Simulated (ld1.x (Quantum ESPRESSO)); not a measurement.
americium (Am), TM: configuration errors across variants

| Property | Result |
| --- | --- |
| Element | Am (Z = 95) |
| Generator | ld1.x (Quantum ESPRESSO) 7.5 |
| Type | norm-conserving Troullier–Martins (Kleinman–Bylander form) |
| Functional | PBE |
| Relativity | scalar-relativistic |
| Frozen core | [Xe] 4f14 5d10 |
| Valence charge | 17 |
| Reference configuration | 5f7 6s2 6p6 6d0 7s1.75 7p0.25 |
| Partial waves | 6p (bound): rc 2.00 bohr; 6d (bound, empty): rc 4.00 bohr; 5f (bound): rc 1.40 bohr; 6s (bound): rc 1.30 bohr |
| Local potential | the s channel |
| Core correction | none |

Occupied shells without a wave of their own: 7p, 7s. They enter only through the test configuration that unscreens the potential.

All-electron excitation energies from the reference (eV): (1) 5f7 6s2 6p6 6d0 7s2 7p0 -0.741; (2) 5f7 6s2 6p6 6d0 7s1 7p0 5.651; (3) 5f7 6s2 6p6 6d0 7s0 7p0 17.527; (4) 5f6 6s2 6p6 6d1 7s1 7p0 8.940; (5) 5f6 6s2 6p6 6d0 7s0 7p0 40.219; (6) 5f7 6s2 6p6 6d1 7s0 7p0 8.031; (7) 5f6 6s2 6p6 6d0 7s2 7p0 7.182.

For the base: The 7p, 7s levels have no wave, so the channel is fitted at the deeper level alone: the likely source of the large errors.

3 further variants failed, have other tests or too few solved ones, and are left out.

The file “all radii scaled by about 1.39 (s 1.80, p 2.78, d 5.54, f 1.94 bohr)” misses its own reference levels by 0.3 eV.

Errors AE − PS in meV (a dash: test not solved or not reliable):

| change | (1) | (2) | (3) | (4) | (5) | (6) | (7) | bound ghosts |
| --- | --- | --- | --- | --- | --- | --- | --- | --- |
| base | +14 | -72 | -212 | -103 | -293 | -147 | +65 | none |
| all radii scaled by about 1.06 (s 1.38, p 2.12, d 4.26, f 1.50 bohr) | +11 | -65 | -188 | -106 | -248 | -128 | +64 | none |
| all radii scaled by about 1.14 (s 1.48, p 2.28, d 4.56, f 1.60 bohr) | +12 | -72 | -207 | -139 | -264 | -140 | +76 | none |
| all radii scaled by about 1.29 (s 1.68, p 2.58, d 5.16, f 1.80 bohr) | +30 | -163 | -478 | -310 | -656 | -339 | +152 | none |
| all radii scaled by about 1.39 (s 1.80, p 2.78, d 5.54, f 1.94 bohr) | +61 | -304 | -898 | -533 | -1288 | -658 | +249 | none |

(1) Give the same row for: all radii scaled by about 1.23 (s 1.60, p 2.46, d 4.92, f 1.72 bohr).

Answers

(1) +19, -111, -322, -219, -426, -223, +112; bound ghosts: none.

Timing: 6 timed runs behind this took 2.7 to 3.9 s of wall time each (median 2.8 s), on one thread (processor not recorded).
